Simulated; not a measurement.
Results of a calculation; reference values are marked as such.
All-electron atom: the radium ion Ra20+ in [Xe] 4f14. Code: a radial shooting solver on a logarithmic mesh with Libxc functionals. Model: non-relativistic Kohn-Sham, TPSS, spin-polarised, spherical densities, point nucleus; meta-GGA in the generalised Kohn-Sham scheme; relativity is left out, which matters for an element this heavy.

Normalised radial functions P(r) = r R(r), r in bohr:

| r | 4d | 5s |
|---|---|---|
| 0.0006522 | 0.0000 | 0.0441 |
| 0.0008493 | 0.0000 | 0.0564 |
| 0.001106 | 0.0000 | 0.0718 |
| 0.00144 | 0.0001 | 0.0906 |
| 0.001875 | 0.0001 | 0.1134 |
| 0.002442 | 0.0003 | 0.1400 |
| 0.003205 | 0.0006 | 0.1709 |
| 0.004173 | 0.0013 | 0.2025 |
| 0.005434 | 0.0028 | 0.2320 |
| 0.007075 | 0.0058 | 0.2533 |
| 0.009213 | 0.0121 | 0.2571 |
| 0.01209 | 0.0253 | 0.2296 |
| 0.01575 | 0.0502 | 0.1588 |
| 0.0205 | 0.0966 | 0.0359 |
| 0.0267 | 0.1787 | -0.1316 |
| 0.03477 | 0.3135 | -0.3066 |
| 0.04527 | 0.5128 | -0.4135 |
| 0.05942 | 0.7721 | -0.3506 |
| 0.07737 | 1.0075 | -0.0680 |
| 0.1007 | 1.0839 | 0.3395 |
| 0.1312 | 0.8180 | 0.5903 |
| 0.1708 | 0.1173 | 0.3760 |
| 0.2224 | -0.8479 | -0.2774 |
| 0.292 | -1.6460 | -0.8242 |
| 0.3802 | -1.7996 | -0.5707 |
| 0.495 | -1.3448 | 0.4054 |
| 0.6446 | -0.6931 | 1.2788 |
| 0.8394 | -0.2346 | 1.3353 |
| 1.093 | -0.0471 | 0.7583 |
| 1.435 | -0.0044 | 0.2243 |
| 1.868 | -0.0002 | 0.0334 |
| 2.432 | 0.0000 | 0.0020 |

4d: eigenvalue -1026.6 eV, 1 radial node at r = 0.177 bohr, <r> = 0.384 bohr, 90 % of the charge inside 0.566 bohr. 5s: eigenvalue -580.11 eV, 4 radial nodes at r = 0.0218, 0.0810, 0.201, 0.449 bohr, <r> = 0.766 bohr, 90 % of the charge inside 1.07 bohr.

Cost: the run behind this took 0.2 s of wall time on one thread (processor not recorded).
